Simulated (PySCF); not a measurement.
**Ionisation energy along the 16-electron series**

Calculated with PySCF 2.14 and a two-component X2C-1e Hamiltonian (Gaussian nucleus, no Breit or QED terms), each ion in its own even-tempered basis scaled to its charge; GMP2 freezes 1s2 and drops the highest virtual spinors. Values in eV. NIST values: (m) measured, (s) semi-empirical, (t) theoretical.

| ion | configuration | GHF (spin-free) | GMP2 (spin-free) | GHF (screened spin-orbit) | GMP2 (screened spin-orbit) | NIST |
| --- | --- | --- | --- | --- | --- | --- |
| Sg⁹⁰⁺ | [Ne] 3s2 3p4 | 14524.5 | 14526.2 | 14009.8 | 14010.7 | 14000 ± 300 (t) |
| Hs⁹²⁺ | [Ne] 3s2 3p4 | 15198.1 | 15199.8 | 14634.3 | 14635.3 | 14600 ± 400 (t) |

Q: Fill in the row of Bh⁹¹⁺.

A: configuration: [Ne] 3s2 3p4; GHF (spin-free): 14858.9; GMP2 (spin-free): 14860.5; GHF (screened spin-orbit): 14320.1; GMP2 (screened spin-orbit): 14321.0; NIST: 14300 ± 300 (t).
